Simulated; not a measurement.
A geometry optimisation was started from the structure below. ZrBr3 (intended: SMILES [Br][Zr]([Br])[Br]), every atom displaced at random, sigma 0.30 A.

```xyz
4

Zr    -0.1605     0.1783     0.5872
Br    -1.8394    -1.5833    -0.5394
Br     0.0548     2.2108    -0.8941
Br     1.9451    -0.8057     0.8464
```
Charge 0, spin multiplicity 2.

### Question
Does this structure survive relaxation with PBE0/def2-TZVP with def2 ECPs, unrestricted, and what comes out?

### Answer
After 6 energy evaluations the energy has fallen by 13.9 kcal/mol and the intended bonds are there. The end point (D3h): minimum.

Final geometry:
Bond lengths (Å): Zr1–Br2 2.479, Zr1–Br3 2.479, Zr1–Br4 2.479; angles (°): Br2–Zr1–Br3 120.0, Br2–Zr1–Br4 120.0, Br3–Zr1–Br4 120.0.

At the end point <S²> = 0.75. Spin–orbit coupling is left out, which matters for heavy atoms. The multiplicity was held at 2; other spin states were not compared, and one may lie lower. Bonds are judged by distance (1.2 times the sum of covalent radii, 1.32 for bridging hydrogen, 1.5 where pieces are held stiffly; atoms across a flat four-ring of two O, N, S or halogen bridges, and doubly bridged s-block atoms, are not joined).
